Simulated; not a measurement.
`C[NH][AlH][SiH3]` + `[SiH3]S` → `[SiH3][AlH][S][SiH3]` + CH₃NH₂  (ligand exchange at the Al–N bond)

Program: an electronic-structure code. Geometries: PBE0-D4/def2-TZVP. ΔE: electronic, gas phase. CCSD(T)/CBS adds triple-zeta CCSD(T) − MP2 to the extrapolated MP2 energy (def2 sets, frozen cores). Functionals use def2-TZVPP. Each species was taken in one conformer, which may not be the lowest.

```
             level  ΔE (kJ/mol)  difference from CCSD(T)/CBS
            PBE-D4        -31.8                         -0.8
         revPBE-D4        -32.3                         -1.3
           PBE0-D4        -35.8                         -4.8
        r2SCAN0-D4        -33.6                         -2.6
      CAM-B3LYP-D4        -21.5                          9.5
           ωB97X-V        -28.3                          2.7
          PBE-QIDH        -34.2                         -3.2
               PBE        -28.1                          2.9
           LC-ωPBE        -28.6                          2.4
     CCSD/def2-SVP        -21.6                          9.4
     HF/def2-TZVPP        -27.1                          3.9
    MP2/def2-TZVPP        -30.2                          0.8
CCSD(T)/def2-TZVPP        -27.1                          3.9
     HF/def2-QZVPP        -26.0                          5.0
      HF/CBS(def2)        -25.8                          5.2
     MP2/CBS(def2)        -34.1                         -3.1
       CCSD(T)/CBS        -31.0                            0
```

(1) What do rigid-rotor, harmonic-oscillator terms from PBE0-D4/def2-TZVP frequencies (298.15 K, 1 bar) make of the CCSD(T)/CBS value? (Estimate.)

Largest T1 diagnostic among the species: 0.013.

## Answers

(1) The program gave: ΔZPE = +9.0 kJ/mol, ΔH = -21.6 kJ/mol, ΔS = -7 J/(mol·K), ΔG = -19.7 kJ/mol. Modes under 50 cm⁻¹ make the entropy rough.

From PBE to PBE0 (25 % exact exchange), in def2-TZVPP and without D4, ΔE moves by −4.3 kJ/mol. At CCSD(T), def2-SVP lies +9.2 kJ/mol from the extrapolated value and def2-TZVPP +3.9 kJ/mol.

CCSD(T)/CBS has its own doubt, a few kJ/mol and more with outer-core shells, so smaller differences from it don't rank the levels.

Wall-clock times of runs on species here (6 to 12 atoms): revPBE-D4/def2-TZVPP single point (4 runs), 0.85 to 2 s each; PBE-D4/def2-TZVPP single point (4 runs), 1.1 to 2.5 s each; PBE0-D4/def2-TZVPP single point (4 runs), 1.1 to 3.6 s each; r2SCAN0-D4/def2-TZVPP single point (4 runs), 1.9 to 6 s each; CCSD(T)/def2-TZVPP single point (4 runs), 7 to 77 s each; PBE0-D4/def2-TZVP vibrational analysis (4 runs), 25 s to 2.3 min each. They ran on 2 to 4 threads of Arm Neoverse V2 or Intel Xeon Platinum 8375C (where recorded). Some hosts were shared with other jobs. The program was a development build.
